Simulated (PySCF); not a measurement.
Ground-state electric properties of a mixed set of molecules.

All values: CAM-B3LYP/def2-SVPD (PySCF) at PBE0-D3(BJ)/def2-SVP geometries, gas phase, one conformer each. Core orbitals are frozen in the response; Δα² is half the sum of the squared differences of the principal polarisabilities.

(1) Rank by HOMO–LUMO gap, lowest first.
A. `C#CC1(C#C)CCC1`
B. `CO[C@@H](F)C(N)=O`
C. `COC(=O)[SiH2]O[SiH3]`
D. `C[C@H]1CCS(=O)(=O)O1`

(2) Rank by HOMO energy, highest first.
A. `C[C@H]1CCS(=O)(=O)O1`
B. `CO[C@@H](F)C(N)=O`
C. `C#CC1(C#C)CCC1`

(3) Rank by dipole moment, highest first.
A. `[CH3:1][O:2][C@@H:3]([F:4])[C:5]([NH2:6])=[O:7]` with C1–O2–C3–F4 73°, O2–C3–C5–N6 -68°, C3–C5–N6–H 179° and -1°
B. `[CH3:1][O:2][C:3](=[O:4])[SiH2:5][O:6][SiH3:7]` with C1–O2–C3–O4 0°, O2–C3–Si5–O6 179°, C3–Si5–O6–Si7 1°
C. `[CH3:1][C@H:2]1[CH2:3][CH2:4][S:5](=[O:6])(=[O:7])[O:8]1` with C1–C2–C3–C4 79°, C2–C3–C4–S5 28°, C3–C4–S5–O6 105°, C4–S5–O8–C2 -21°
D. `[CH:1]#[C:2][C:3]1([C:4]#[CH:5])[CH2:6][CH2:7][CH2:8]1` with C2–C3–C6–C7 137°, C3–C6–C7–C8 -19°, C6–C7–C8–C3 19°, C2–C3–C8–C7 -137°

Results:

(1) C (9.75 eV), A (10.17 eV), B (10.38 eV), D (10.77 eV).

(2) C (-8.86 eV), B (-9.30 eV), A (-9.97 eV).

(3) C (6.07 D), A (3.11 D), B (2.19 D), D (0.94 D).

All values together:

```
              SMILES    formula  μ (D)  HOMO (eV)  LUMO (eV)  α (Å³)  Δα (Å³)  electrons  α per electron (Å³)  ΔSCF removal energy (eV)
   CO[C@@H](F)C(N)=O   C3H6FNO2   3.11      -9.30       1.08    8.12     2.18         56                0.145                         –
C[C@H]1CCS(=O)(=O)O1    C4H8O3S   6.07      -9.97       0.80   10.92     2.01         72                0.152                         –
COC(=O)[SiH2]O[SiH3]  C2H8O3Si2   2.19      -9.34       0.41   12.84     3.66         72                0.178                     10.07
      C#CC1(C#C)CCC1       C8H8   0.94      -8.86       1.30   13.04     4.20         56                0.233                         –
```

Conformers: `[CH3:1][O:2][C@@H:3]([F:4])[C:5]([NH2:6])=[O:7]` with C1–O2–C3–F4 73°, O2–C3–C5–N6 -68°, C3–C5–N6–H 179° and -1°; `[CH3:1][C@H:2]1[CH2:3][CH2:4][S:5](=[O:6])(=[O:7])[O:8]1` with C1–C2–C3–C4 79°, C2–C3–C4–S5 28°, C3–C4–S5–O6 105°, C4–S5–O8–C2 -21°; `[CH3:1][O:2][C:3](=[O:4])[SiH2:5][O:6][SiH3:7]` with C1–O2–C3–O4 0°, O2–C3–Si5–O6 179°, C3–Si5–O6–Si7 1°; `[CH:1]#[C:2][C:3]1([C:4]#[CH:5])[CH2:6][CH2:7][CH2:8]1` with C2–C3–C6–C7 137°, C3–C6–C7–C8 -19°, C6–C7–C8–C3 19°, C2–C3–C8–C7 -137°.

A dash marks a removal energy that wasn't run or isn't settled.

Timing: 4 timed runs behind this (TDDFT CAM-B3LYP/def2-SVPD; inputs of 13 to 16 atoms) needed 62 s to 8.9 min of wall time each, on one thread of AMD EPYC or Arm Neoverse N1 (where recorded). Some hosts were shared, so the times are rough.
